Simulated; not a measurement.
Values are calculated unless marked as measured or tabulated.
Ca XII, configuration 1s1 2s2 2p6 (not the ground configuration).

Code: a radial shooting solver on a logarithmic mesh with Libxc functionals. Model: scalar-relativistic Kohn-Sham, LDA (Slater exchange, Perdew-Wang correlation), spin-polarised, spherical densities, finite nucleus; open shells are filled with parallel spins first; Fermi nuclear charge, rms radius 3.4776 fm.

Energy parts (eV):
| part | energy |
|---|---|
| total | -13176.933 |
| kinetic | 13254.307 |
| electron-nucleus | -29374.842 |
| Hartree | 3568.547 |
| exchange-correlation | -624.945 |

Orbitals (lengths in bohr, moments of r in powers of bohr; <r^-3> diverges for s and p1/2):
orbital  occ.  eigenvalue (eV)     <r^2>  <r^-3>      <r^4>
1s up       1        -4469.708  0.007655       -  0.0001497
1s down     0        -4377.475  0.007827       -  0.0001567
2s up       1        -720.9878    0.1402       -    0.03400
2s down     1        -714.8967    0.1423       -    0.03497
2p up       3        -653.1968    0.1118   227.8    0.02520
2p down     3        -648.6471    0.1135   220.6    0.02587

The highest occupied level is 2p down at -648.65 eV. The configuration is held as typed, so some empty levels lie below it. The density falls to 0.001 e/bohr^3 at r = 1.12 bohr. The electron density at the nucleus is 3434 e/bohr^3 (large components only).

Cost: the run behind this took 0.07 s of wall time on one thread (processor not recorded).
